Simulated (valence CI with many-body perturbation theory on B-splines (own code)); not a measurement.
# E1 transitions of Lr XXIII

Computed by relativistic CI+MBPT: three valence electrons over a frozen Dirac-Fock core [Xe] 4f14 5d10, a basis of 7 s, 7 p, 7 d, 7 f, 4 g, 2 h functions for each j, with the one-electron correlation potential Σ1 (screened to all orders), the two-electron term Σ2, the three-electron term Σ3, Breit, model QED; selected single and double excitations, second order for the rest, scaled by the run's own slope (own B-spline code, finite nucleus).

No measured levels were compared; by estimate terms of the open shell hold to a few per cent of their energy, and close levels can change places; configurations with another count of f electrons can be misplaced by thousands of cm⁻¹. Excitations out of the core, of the other parity, are not computed and may begin above about 127 eV (a cautious bound); beyond it only levels of the ground parity were kept, without lifetimes.

Lines 51 to 100 of 496 in falling wavelength, among levels below 126.60 eV, chosen from the strongest by gf and those to the six lowest levels. Wavelengths and rates use the calculated energies, so an error of 3000 cm⁻¹ moves a line at 333.1 Å by 1 % and its rate by three times that or more. Electric multipoles are in the length gauge, E1 and E2 with the static RPA response of the core. Weak lines are less certain than strong ones. Lines between different terms over intervals too small for the method are left out, as are lines whose strength nearly cancels. The highest levels of a list are the least certain.

Levels are named by their leading jj configuration (3d3/2^4 stands for four electrons in 3d with j = 3/2), which in mixed levels can hold well under half, so a name can repeat and another be missing. Letters in brackets count levels of one name in rising energy.

```
λ vac (Å)                           Upper                        Lower   A (s⁻¹)  log gf  Branch %
    333.1           (5f7/2^2 6p1/2) J=9/2           (5f7/2^2 6s) J=7/2  5.83e+09   -0.01      51.4
    332.3           (5f5/2^2 6p1/2) J=5/2           (5f5/2^2 6s) J=3/2  6.06e+09   -0.22      57.0
    331.4          (5f7/2^2 6p1/2) J=13/2          (5f7/2^2 6s) J=11/2  5.79e+09    0.13      51.0
    331.4   (5f5/2 5f7/2 6p1/2) J=7/2 [a]   (5f5/2 5f7/2 6s) J=7/2 [a]  3.83e+09   -0.30      35.5
    330.8           (5f5/2^2 6p1/2) J=1/2           (5f5/2^2 6s) J=1/2  1.03e+10   -0.47      93.4
    330.3  (5f5/2 5f7/2 6p1/2) J=11/2 [a]  (5f5/2 5f7/2 6s) J=11/2 [a]  4.60e+09   -0.04      42.6
    330.2   (5f5/2 5f7/2 6p1/2) J=7/2 [a]   (5f5/2 5f7/2 6s) J=9/2 [a]  1.66e+09   -0.66      15.3
    329.8   (5f5/2 5f7/2 6p1/2) J=9/2 [a]  (5f5/2 5f7/2 6s) J=11/2 [a]  4.99e+09   -0.09      45.8
    329.6   (5f5/2 5f7/2 6p1/2) J=9/2 [b]   (5f5/2 5f7/2 6s) J=9/2 [b]  3.72e+09   -0.22      32.6
    329.4   (5f5/2 5f7/2 6p1/2) J=7/2 [b]   (5f5/2 5f7/2 6s) J=7/2 [b]  3.13e+09   -0.39      26.9
    329.3          (5f7/2^2 6p1/2) J=11/2          (5f7/2^2 6s) J=13/2  7.45e+09    0.16      65.3
    329.1       (5f5/2 5f7/2 6p1/2) J=1/2   (5f5/2 5f7/2 6s) J=3/2 [a]  3.64e+09   -0.93      34.0
    328.6           (5f5/2^2 6p1/2) J=3/2           (5f5/2^2 6s) J=5/2  8.43e+09   -0.26      75.7
    328.1           (5f7/2^2 6p1/2) J=7/2           (5f7/2^2 6s) J=9/2  8.49e+09    0.04      74.3
    328.0           (5f7/2^2 6p1/2) J=1/2           (5f7/2^2 6s) J=1/2  1.12e+10   -0.44      96.9
    327.8              (6s 6p1/2^2) J=1/2           (6s^2 6p1/2) J=1/2  8.84e+09   -0.55     100.0
    327.7   (5f7/2 6p1/2 6p3/2) J=5/2 [a]   (5f7/2 6s 6p3/2) J=5/2 [a]  2.07e+09   -0.70       1.8
    327.4   (5f5/2 5f7/2 6p1/2) J=5/2 [a]   (5f5/2 5f7/2 6s) J=7/2 [a]  5.47e+09   -0.28      50.2
    327.4      (5f5/2 5f7/2 6p1/2) J=13/2      (5f5/2 5f7/2 6s) J=13/2  4.79e+09    0.03      44.4
    327.3   (5f5/2 5f7/2 6p1/2) J=7/2 [b]   (5f5/2 5f7/2 6s) J=5/2 [a]  2.48e+09   -0.50      21.3
    327.2           (5f7/2^2 6p1/2) J=3/2           (5f7/2^2 6s) J=5/2  9.59e+09   -0.21      83.3
    326.9   (5f5/2 5f7/2 6p1/2) J=5/2 [b]   (5f5/2 5f7/2 6s) J=5/2 [b]  4.62e+09   -0.35      40.3
    326.9           (5f5/2^2 6p1/2) J=7/2           (5f5/2^2 6s) J=9/2  7.52e+09   -0.02      65.3
    326.7   (5f5/2 6p1/2 6p3/2) J=5/2 [a]   (5f5/2 6s 6p3/2) J=3/2 [a]  1.36e+09   -0.89       1.0
    326.7   (5f5/2 5f7/2 6p1/2) J=5/2 [b]   (5f5/2 5f7/2 6s) J=3/2 [a]  3.44e+09   -0.48      29.9
    325.4   (5f5/2 5f7/2 6p1/2) J=7/2 [b]   (5f5/2 5f7/2 6s) J=9/2 [b]  2.17e+09   -0.56      18.6
    324.5      (5f7/2 6s 6p1/2) J=7/2 [a]           (5f5/2 6s^2) J=5/2  1.71e+08   -1.67      29.9
    324.3          (5f7/2^2 6p1/2) J=13/2          (5f7/2^2 6s) J=13/2  4.81e+09    0.03      42.4
    324.1           (5f7/2^2 6p1/2) J=5/2           (5f7/2^2 6s) J=5/2  5.09e+09   -0.32      44.8
    323.8   (5f5/2 5f7/2 6p1/2) J=3/2 [b]   (5f5/2 5f7/2 6s) J=3/2 [b]  4.38e+09   -0.56      37.3
    323.3  (5f5/2 5f7/2 6p1/2) J=11/2 [b]      (5f5/2 5f7/2 6s) J=13/2  7.95e+09    0.17      68.8
    322.8   (5f5/2 6p1/2 6p3/2) J=3/2 [a]       (5f5/2 6s 6p3/2) J=1/2  2.18e+09   -0.87       1.6
    322.3           (5f5/2^2 6p1/2) J=3/2           (5f5/2^2 6s) J=3/2  2.16e+09   -0.87      19.4
    322.2           (5f7/2^2 6p1/2) J=9/2           (5f7/2^2 6s) J=9/2  4.73e+09   -0.13      41.7
    321.7   (5f5/2 5f7/2 6p1/2) J=9/2 [b]   (5f5/2 5f7/2 6s) J=7/2 [a]  1.59e+09   -0.61      13.9
    321.5   (5f7/2 6p1/2 6p3/2) J=7/2 [b]   (5f7/2 6s 6p3/2) J=5/2 [a]  2.80e+09   -0.46       3.1
    320.8   (5f5/2 6p1/2 6p3/2) J=7/2 [a]   (5f5/2 6s 6p3/2) J=5/2 [a]  2.78e+09   -0.46       2.6
    320.3   (5f5/2 6p1/2 6p3/2) J=5/2 [a]   (5f5/2 6s 6p3/2) J=5/2 [a]  4.09e+09   -0.42       3.0
    319.5       (5f7/2 6p1/2 6p3/2) J=3/2       (5f7/2 6s 6p3/2) J=3/2  2.33e+09   -0.85       2.5
    319.2           (5f5/2^2 6p1/2) J=5/2           (5f5/2^2 6s) J=7/2  2.84e+07   -2.58       0.3
    319.1   (5f5/2 6p1/2 6p3/2) J=7/2 [a]   (5f5/2 6s 6p3/2) J=7/2 [a]  5.06e+09   -0.21       4.7
    319.0           (5f5/2^2 6p1/2) J=7/2           (5f5/2^2 6s) J=7/2  3.65e+09   -0.35      31.7
    318.7   (5f5/2 6p1/2 6p3/2) J=5/2 [a]   (5f5/2 6s 6p3/2) J=7/2 [a]  4.59e+09   -0.38       3.4
    318.3   (5f7/2 6p1/2 6p3/2) J=5/2 [b]       (5f7/2 6s 6p3/2) J=3/2  4.48e+09   -0.39       4.1
    317.8   (5f7/2 6p1/2 6p3/2) J=7/2 [a]   (5f7/2 6s 6p3/2) J=9/2 [a]  6.28e+09   -0.12       4.8
    317.6           (5f5/2 6p1/2^2) J=5/2   (5f5/2 6s 6p1/2) J=5/2 [b]  8.58e+09   -0.11      31.1
    317.5   (5f5/2 6p1/2 6p3/2) J=3/2 [a]   (5f5/2 6s 6p3/2) J=3/2 [a]  3.88e+09   -0.63       2.8
    317.1   (5f7/2 6p1/2 6p3/2) J=9/2 [a]   (5f7/2 6s 6p3/2) J=9/2 [a]  1.46e+09   -0.66       1.1
    316.9   (5f5/2 5f7/2 6p1/2) J=9/2 [b]  (5f5/2 5f7/2 6s) J=11/2 [a]  2.76e+09   -0.38      24.2
    316.7   (5f5/2 5f7/2 6p1/2) J=7/2 [b]   (5f5/2 5f7/2 6s) J=9/2 [a]  2.66e+09   -0.50      22.8
```

The calculation behind this took 2 min of wall time on one thread of Intel Xeon at 2.3 GHz. The host was shared with other jobs.
